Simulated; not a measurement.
Reactions of ClH5O2Si2, SMILES `O[SiH2][SiH](O)Cl`.

Calculated with an electronic-structure code (gas phase, PBE0-D4/def2-TZVP geometries, no zero-point term in ΔE). CCSD(T)/CBS adds triple-zeta CCSD(T) − MP2 to the extrapolated MP2 energy (def2 sets, frozen cores). This one scheme is used for every species, atoms too. Functionals use def2-TZVPP. B3LYP here is the variant with VWN-RPA as its local correlation; programs differ in this. Open shells (•) are unrestricted, without spin–orbit coupling. Spin–orbit coupling would lower the free atoms: a little for Cl. Each species was taken in one conformer, which may not be the lowest.

```json
{"reaction": "`O[SiH2][SiH](O)Cl` → Cl• + `O[SiH][SiH2]O`•", "B3LYP-D4 (eV)": "4.74"}
{"reaction": "`O[SiH2][SiH](O)Cl` + `[SiH3]`• → `O[SiH][SiH](O)Cl`• + SiH₄", "B3LYP-D4 (eV)": "-0.18"}
{"reaction": "`O[SiH2][SiH](O)Cl` + H₂ → `O[SiH]([SiH3])Cl` + H₂O", "B3LYP-D4 (eV)": "0.62"}
{"reaction": "`O[SiH2][SiH](O)Cl` + H–F → `O[SiH](Cl)[SiH2]F` + H₂O", "B3LYP-D4 (eV)": "-0.41"}
{"reaction": "`O[SiH2][SiH](O)Cl` + HCl → `O[SiH2][SiH](Cl)Cl` + H₂O", "B3LYP-D4 (eV)": "-0.01"}
{"reaction": "`O[SiH2][SiH](O)Cl` → `O[SiH2]O` + `[SiH]Cl`", "B3LYP-D4 (eV)": "1.75"}
{"reaction": "`O[SiH2][SiH](O)Cl` → `O[SiH3]` + `O[Si]Cl`", "B3LYP-D4 (eV)": "1.18"}
{"reaction": "`O[SiH2][SiH](O)Cl` + CH₄ → `C[SiH](Cl)[SiH2]O` + H₂O", "B3LYP-D4 (eV)": "1.04"}
{"reaction": "`O[SiH2][SiH](O)Cl` + H₂S → `O[SiH2][SiH](O)S` + HCl", "B3LYP-D4 (eV)": "0.38"}
{"reaction": "`O[SiH2][SiH](O)Cl` + H• → `O[SiH][SiH](O)Cl`• + H₂", "B3LYP-D4 (eV)": "-0.82"}
```

(1) Give the CCSD(T)/CBS values in the same order. (Estimate.)

Largest T1 diagnostic: 0.015, for `O[SiH][SiH2]O`•.

Answers

(1) The program gave: 4.97, -0.13, 0.57, -0.40, -0.05, 1.77, 1.26, 0.97, 0.38, -0.69 eV.

Wall times of runs on species here (2 to 12 atoms): PBE0-D4/def2-TZVPP single point (20 runs), 0.05 to 11 s each; PBE0-D4/def2-TZVP vibrational analysis (15 runs), 0.15 s to 3.2 min each. They ran on 2 to 4 threads of various AMD EPYC, Arm Neoverse and Intel Xeon processors (where recorded). Some hosts were shared with other jobs. The program was a development build.
